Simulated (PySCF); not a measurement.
# NMR parameters of Cu(hfac)(vtms)

Cu(hfac)(vtms), C10H13CuF6O2Si, point group C1.

Geometry:
| atom | x (Å) | y (Å) | z (Å) |
| --- | --- | --- | --- |
| Cu1 | -0.152 | -0.199 | -1.248 |
| O2 | 1.501 | 0.185 | -0.253 |
| C3 | 2.053 | 1.310 | -0.250 |
| C4 | 3.284 | 1.375 | 0.665 |
| F5 | 4.219 | 0.535 | 0.229 |
| F6 | 2.947 | 1.011 | 1.901 |
| F7 | 3.818 | 2.593 | 0.725 |
| C8 | 1.689 | 2.460 | -0.959 |
| C9 | 0.586 | 2.492 | -1.825 |
| C10 | 0.290 | 3.806 | -2.568 |
| F11 | 0.414 | 3.622 | -3.880 |
| F12 | 1.112 | 4.793 | -2.212 |
| F13 | -0.956 | 4.198 | -2.318 |
| O14 | -0.221 | 1.576 | -2.094 |
| H15 | 2.285 | 3.360 | -0.836 |
| C16 | -1.716 | -1.401 | -1.699 |
| C17 | -0.893 | -2.011 | -0.766 |
| Si18 | -1.136 | -1.922 | 1.115 |
| C19 | -2.348 | -3.269 | 1.619 |
| C20 | -1.842 | -0.227 | 1.532 |
| C21 | 0.524 | -2.164 | 1.948 |
| H22 | -2.592 | -0.813 | -1.396 |
| H23 | -1.678 | -1.664 | -2.763 |
| H24 | -0.175 | -2.751 | -1.150 |
| H25 | -2.514 | -3.253 | 2.708 |
| H26 | -3.322 | -3.134 | 1.123 |
| H27 | -1.966 | -4.267 | 1.352 |
| H28 | -1.137 | 0.577 | 1.265 |
| H29 | -2.031 | -0.152 | 2.615 |
| H30 | -2.796 | -0.034 | 1.017 |
| H31 | 0.965 | -3.139 | 1.686 |
| H32 | 1.226 | -1.375 | 1.638 |
| H33 | 0.418 | -2.127 | 3.043 |

GIAO calculations in PySCF on the PBE0-D3(BJ)/def2-SVP structure: isolated species, non-relativistic, equivalent atoms averaged; basis pcSseg-1 (pcSseg-2 on Cu).

(1) Give the isotropic shieldings (ppm) with PBE0.

(2) And the chemical shifts, against references computed in the same way?

## Answers

(1) 
```json
{"atoms": "Cu1", "environment": "Cu bonded to 2 C, 2 O", "PBE0": "440"}
{"atoms": "Si18", "environment": "silicon bonded to 4 C", "PBE0": "355.8"}
{"atoms": "F5/F6/F7/F11/F12/F13", "environment": "fluorine bonded to C", "PBE0": "268.9"}
{"atoms": "O2/O14", "environment": "oxygen bonded to C, Cu", "PBE0": "-11.2"}
{"atoms": "C3/C9", "environment": "carbon bonded to 2 C, O", "PBE0": "-0.6"}
{"atoms": "C4/C10", "environment": "carbon bonded to C, 3 F", "PBE0": "61.9"}
{"atoms": "C17", "environment": "carbon bonded to C, Cu, Si, H", "PBE0": "76.6"}
{"atoms": "C16", "environment": "carbon bonded to C, Cu, 2 H", "PBE0": "88.7"}
{"atoms": "C8", "environment": "carbon bonded to 2 C, H", "PBE0": "91.1"}
{"atoms": "C19/C20/C21", "environment": "carbon bonded to Si, 3 H", "PBE0": "185.0"}
{"atoms": "H15", "environment": "hydrogen on a carbon bonded to 2 C", "PBE0": "24.76"}
{"atoms": "H24", "environment": "hydrogen on a carbon bonded to C, Cu, Si", "PBE0": "26.32"}
{"atoms": "H22/H23", "environment": "hydrogen on a carbon bonded to C, Cu", "PBE0": "26.41"}
{"atoms": "H25/H26/H27/H28/H29/H30/H31/H32/H33", "environment": "hydrogen on a carbon bonded to Si", "PBE0": "31.05"}
{"atoms": "HOMO–LUMO gap (eV)", "environment": "–", "PBE0": "5.11"}
```

(2) 
```csv
atoms,"nucleus, reference",PBE0
Si18,"$^{29}$Si, TMS",-3.9
F5/F6/F7/F11/F12/F13,"$^{19}$F, CFCl3",-91.7
O2/O14,"$^{17}$O, H2O",345.7
C3/C9,"$^{13}$C, TMS",185.0
C4/C10,"$^{13}$C, TMS",122.5
C17,"$^{13}$C, TMS",107.8
C16,"$^{13}$C, TMS",95.8
C8,"$^{13}$C, TMS",93.3
C19/C20/C21,"$^{13}$C, TMS",-0.6
H15,"$^{1}$H, TMS",6.50
H24,"$^{1}$H, TMS",4.95
H22/H23,"$^{1}$H, TMS",4.86
H25/H26/H27/H28/H29/H30/H31/H32/H33,"$^{1}$H, TMS",0.22
```

Unscaled 19F shifts against computed CFCl3 carry errors that often reach 10 to 50 ppm. Unscaled 17O shifts of doubly bonded oxygen tend to come out too high, by tens of ppm or more. Experimental scales use liquid or dissolved standards, which lie at an offset from isolated H2O (liquid H2O: subtract about 36 ppm).

Time and hardware: a run of the PBE0/pcSseg-1 Cu:pcSseg-2 NMR shielding calculation behind this (33 atoms in its input) took 3.5 min of wall time on 2 threads of Intel Xeon 6975P-C, with a peak memory of 4.9 GiB. The host was shared with other jobs, which can slow a run.
